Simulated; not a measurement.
`C[CH]([AlH2])BF` + NH₃ → `CC(N)BF` + `[AlH3]`  (substitution at a C–Al bond)

Calculated with an electronic-structure code (gas phase, PBE0-D4/def2-TZVP geometries, no zero-point term in ΔE). CCSD(T)/CBS is the MP2 limit (def2-TZVPP, def2-QZVPP) plus CCSD(T) − MP2 in def2-TZVPP, frozen cores. This one scheme is used for every species. Functionals use def2-TZVPP. B3LYP here is the variant with VWN-RPA as its local correlation; programs differ in this. Each species was taken in one conformer, which may not be the lowest.

`C[CH]([AlH2])BF`:

Z-matrix (Å, degrees):
```
C
C 1 1.528
H 1 1.094 2 111.2
H 1 1.092 2 110.7 3 -118.8
H 1 1.093 2 113.2 3 120.9
Al 2 1.982 1 112.3 3 -163.1
B 2 1.523 1 119.2 3 73.5
H 2 1.104 1 113.6 3 -56.0
H 6 1.585 2 120.6 1 170.3
H 6 1.586 2 117.7 1 -5.1
F 7 1.338 2 120.4 1 20.3
H 7 1.203 2 123.5 1 -163.7
```

NH₃:

Z-matrix (Å, degrees):
```
N
H 1 1.013
H 1 1.013 2 107.1
H 1 1.013 2 107.1 3 -114.5
```

`CC(N)BF`:

```xyz
12

C     0.417    0.987   -0.848
C    -0.288   -0.002    0.076
N     0.030    0.283    1.465
B    -0.022   -1.487   -0.323
F     0.137   -2.409    0.617
H     0.183    0.786   -1.896
H     0.109    2.012   -0.626
H     1.499    0.931   -0.713
H    -1.378    0.086   -0.147
H    -0.269   -0.463    2.079
H    -0.406    1.141    1.778
H    -0.014   -1.864   -1.462
```

`[AlH3]`:

Cartesian coordinates in Å:
```
Al 0.000 0.000 0.000
H 1.015 1.147 -0.411
H -0.530 -0.092 1.492
H -0.484 -1.055 -1.080
```

```json
{"level": "PBE0-D4", "ΔE (kJ/mol)": "100.1", "difference from CCSD(T)/CBS": "0.3"}
{"level": "B3LYP-D4", "ΔE (kJ/mol)": "95.9", "difference from CCSD(T)/CBS": "-3.9"}
{"level": "ωB97X-V", "ΔE (kJ/mol)": "90.8", "difference from CCSD(T)/CBS": "-9.0"}
{"level": "B2PLYP", "ΔE (kJ/mol)": "96.4", "difference from CCSD(T)/CBS": "-3.4"}
{"level": "PBE", "ΔE (kJ/mol)": "101.4", "difference from CCSD(T)/CBS": "1.6"}
{"level": "r2SCAN", "ΔE (kJ/mol)": "103.7", "difference from CCSD(T)/CBS": "3.9"}
{"level": "PBE0", "ΔE (kJ/mol)": "98.9", "difference from CCSD(T)/CBS": "-0.9"}
{"level": "B3LYP", "ΔE (kJ/mol)": "93.9", "difference from CCSD(T)/CBS": "-5.9"}
{"level": "HF/def2-TZVPP", "ΔE (kJ/mol)": "76.1", "difference from CCSD(T)/CBS": "-23.7"}
{"level": "MP2/def2-TZVPP", "ΔE (kJ/mol)": "103.4", "difference from CCSD(T)/CBS": "3.6"}
{"level": "CCSD/def2-TZVPP", "ΔE (kJ/mol)": "93.8", "difference from CCSD(T)/CBS": "-6.0"}
{"level": "CCSD(T)/def2-TZVPP", "ΔE (kJ/mol)": "96.9", "difference from CCSD(T)/CBS": "-2.9"}
{"level": "MP2/def2-QZVPP", "ΔE (kJ/mol)": "105.1", "difference from CCSD(T)/CBS": "5.3"}
{"level": "HF/CBS(def2)", "ΔE (kJ/mol)": "76.3", "difference from CCSD(T)/CBS": "-23.5"}
{"level": "MP2/CBS(def2)", "ΔE (kJ/mol)": "106.3", "difference from CCSD(T)/CBS": "6.5"}
{"level": "CCSD/CBS(def2)", "ΔE (kJ/mol)": "96.7", "difference from CCSD(T)/CBS": "-3.1"}
{"level": "CCSD(T)/CBS", "ΔE (kJ/mol)": "99.8", "difference from CCSD(T)/CBS": "0"}
```

Largest T1 diagnostic among the species: 0.012.

In def2-TZVPP, CCSD(T) changes the Hartree–Fock value by +20.8 kJ/mol (the triples alone add +3.1 kJ/mol) and MP2 changes it by +27.3 kJ/mol.

CCSD(T)/CBS has its own doubt, a few kJ/mol and more with outer-core shells, so smaller differences from it don't rank the levels.

Wall-clock times of runs on species here (4 to 12 atoms): PBE0-D4/def2-TZVPP single point (4 runs), 0.35 to 2.5 s each on 2 to 4 threads; B3LYP-D4/def2-TZVPP single point (4 runs), 0.5 to 3.9 s each on 2 to 4 threads; PBE0-D4/def2-TZVP vibrational analysis (2 runs), 6 to 7.5 s each on 2 threads; CCSD(T)/def2-QZVPP single point (2 runs), 4.9 to 10 s each on 2 threads; MP2/def2-QZVPP single point (2 runs), 17 to 23 s each on 4 threads; CCSD(T)/def2-TZVPP single point (4 runs), 0.85 s to 2.6 min each on 2 to 4 threads. They ran on AMD EPYC 7R13 or Arm Neoverse V1 (where recorded). Some hosts were shared with other jobs. The program was a development build.
